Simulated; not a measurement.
The cluster B2C2. The state is a singlet with charge 0. Geometry PBE0-D4/def2-TZVP; atoms count from 1.

```csv
atom,x (Å),y (Å),z (Å)
B1,-0.135,1.155,0.429
B2,0.135,-1.155,-0.429
C3,-0.064,0.288,-0.795
C4,0.064,-0.288,0.795
```

The restricted singlet is unstable: a solution with broken spin symmetry lies lower. The geometry of the singlet was relaxed on an unsound state (restricted singlet, unstable towards broken spin symmetry). At PBE0-D4/def2-TZVP a triplet of charge 0 lies 1.50 eV below the restricted singlet, each at its own geometry. The structure comes from a short search, and lower isomers may exist.

(1) Estimate the Mulliken populations from the PBE0/def2-TZVP orbitals of the program.

(2) And the Mayer bond orders between bonded heavy atoms (over 0.3)?

## Answers

(1) 
```json
{"atom": "B1", "charge (e)": "0.06"}
{"atom": "B2", "charge (e)": "0.06"}
{"atom": "C3", "charge (e)": "-0.06"}
{"atom": "C4", "charge (e)": "-0.06"}
```
Mulliken values and Mayer orders depend strongly on the basis.

(2) B1–C3 1.13 (1.50 Å); B1–C4 1.13 (1.50 Å); B2–C3 1.13 (1.50 Å); B2–C4 1.13 (1.50 Å); C3–C4 1.03 (1.70 Å). Values over 0.3 also appear between atoms too far apart for a bond (B1–B2 0.92 at 2.48 Å); they arise where an orbital or an unpaired electron spreads over both atoms.
